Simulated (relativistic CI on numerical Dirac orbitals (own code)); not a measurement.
**Level scheme of U⁶⁺**

Method of calculation: Dirac-Coulomb-Breit CI, orbitals from a KLI potential per configuration, a model potential for QED, unscaled Slater integrals (own radial code, finite nucleus).

Configuration list (outside the closed core [Xe] 4f14 5d10): 6s²6p⁶, 6s²6p⁵5f, 6s²6p⁵6d, 6s²6p⁵6f, 6s6p⁶6d, 6s²6p⁵7s, 6s²6p⁵6g, 6s²6p⁵7p, 6s6p⁶5f, 6s6p⁶6f, 6p⁶5f², 6p⁵5f³, 6p⁵5f²6d, 6p⁵5f²6f, 6p⁵5f²7s, 6p⁵5f²6g. Double excitations out of closed p, d and f shells are left out; levels of such configurations are missing from the list, as are those of other unlisted configurations, and high levels can miss mixing partners.

```csv
No.,Configuration,Term,J,E (eV),%,Lifetime (s),jj configuration (%)
1,6s²6p⁶,¹S,0,0.0000,100,,closed (100)
2,6s²6p⁵5f,³D,1,11.2974,100,1.33e+05,6p3/2^3 5f5/2 (100)
3,6s²6p⁵5f,³D,2,12.1593,81,3.00e-02,6p3/2^3 5f5/2 (71)
4,6s²6p⁵5f,³G,4,12.5437,59,,6p3/2^3 5f5/2 (100)
5,6s²6p⁵5f,³G,5,12.9839,100,1.76e+00,6p3/2^3 5f7/2 (100)
6,6s²6p⁵5f,³F,3,13.2585,53,9.40e-02,6p3/2^3 5f5/2 (72)
7,6s²6p⁵5f,¹F,3,13.7584,55,9.08e-02,6p3/2^3 5f7/2 (72)
8,6s²6p⁵5f,³F,4,14.6159,66,4.60e-02,6p3/2^3 5f7/2 (100)
9,6s²6p⁵5f,¹D,2,14.9829,58,2.08e-04,6p3/2^3 5f7/2 (71)
10,6s²6p⁵5f,³G,3,23.7345,66,7.17e-05,6p1/2 6p3/2^4 5f5/2 (99)
11,6s²6p⁵6d,³P°,0,24.4105,100,8.18e-10,6p3/2^3 6d3/2 (100)
12,6s²6p⁵5f,³D,3,24.7182,42,7.19e-05,6p1/2 6p3/2^4 5f7/2 (98)
13,6s²6p⁵5f,³G,4,25.1013,36,6.60e-05,6p1/2 6p3/2^4 5f7/2 (99)
14,6s²6p⁵6d,³P°,1,25.1180,84,7.79e-10,6p3/2^3 6d3/2 (84)
15,6s²6p⁵5f,³F,2,25.2243,45,1.76e-05,6p1/2 6p3/2^4 5f5/2 (98)
16,6s²6p⁵6d,³F°,3,26.0805,62,7.89e-10,6p3/2^3 6d3/2 (98)
17,6s²6p⁵6d,³D°,2,26.3038,51,7.59e-10,6p3/2^3 6d3/2 (76)
18,6s²6p⁵6d,³F°,4,26.4686,99,8.38e-10,6p3/2^3 6d5/2 (99)
19,6s²6p⁵6d,¹D°,2,27.2053,57,7.59e-10,6p3/2^3 6d5/2 (76)
20,6s²6p⁵6d,³D°,3,28.3591,65,6.42e-10,6p3/2^3 6d5/2 (99)
21,6s²6p⁵6d,³D°,1,31.5690,58,2.77e-11,6p3/2^3 6d5/2 (68)
22,6s²6p⁵7s,³P°,2,34.2220,98,1.61e-08,6p3/2^3 7s (98)
23,6s²6p⁵7s,¹P°,1,34.9147,62,4.13e-11,6p3/2^3 7s (96)
24,6s²6p⁵6d,³F°,2,37.2788,67,6.32e-10,6p1/2 6p3/2^4 6d3/2 (96)
25,6s²6p⁵6d,³D°,2,38.9472,41,6.48e-10,6p1/2 6p3/2^4 6d5/2 (98)
26,6s²6p⁵6d,¹F°,3,39.1516,37,5.69e-10,6p1/2 6p3/2^4 6d5/2 (98)
27,6s²6p⁵7p,³S,1,41.1402,45,1.35e-10,6p3/2^3 7p1/2 (96)
28,6s²6p⁵7p,³D,2,41.3719,51,1.54e-10,6p3/2^3 7p1/2 (99)
29,6s²6p⁵6d,¹P°,1,42.0734,70,5.07e-12,6p1/2 6p3/2^4 6d3/2 (85)
30,6s²6p⁵7p,³D,3,44.2566,100,1.03e-10,6p3/2^3 7p3/2 (100)
```

Energies count from the lowest computed level; ° marks odd parity; lifetimes are radiative, by E1, M1, E2, M2, E3 decay to levels of this space only; some are left blank where a channel outside the calculation adds to the decay or the decay crosses a small, uncertain gap. Filled j subshells are mostly left out of the jj labels.

The mean weight of the leading LS term, summed over parents, in these 30 levels is 67 %, and that of the leading jj configuration (from the same eigenvectors) 91 %, so jj coupling describes them better and the LS labels are nominal.

At this charge configurations can still be misplaced by up to about 7 % of their energy. Levels and lines within the n = 5 or 6 shells can be off by up to 10 % or somewhat more, and those that change n by about 2 %, since core polarisation is missing. Levels that differ in their count of f electrons can be misplaced by several ten thousand cm⁻¹, since the correlation energy of f electrons is missing or only estimated; rates across such gaps can be off by orders of magnitude.

LS names give the leading component of a level, which can be under half, so a name can repeat, a term be missing and a line seem to break the LS rules.

Time and hardware: the run behind this needed 2.2 s on one thread of Intel Xeon 6975P-C (Granite Rapids). The host was shared, so the time is rough.
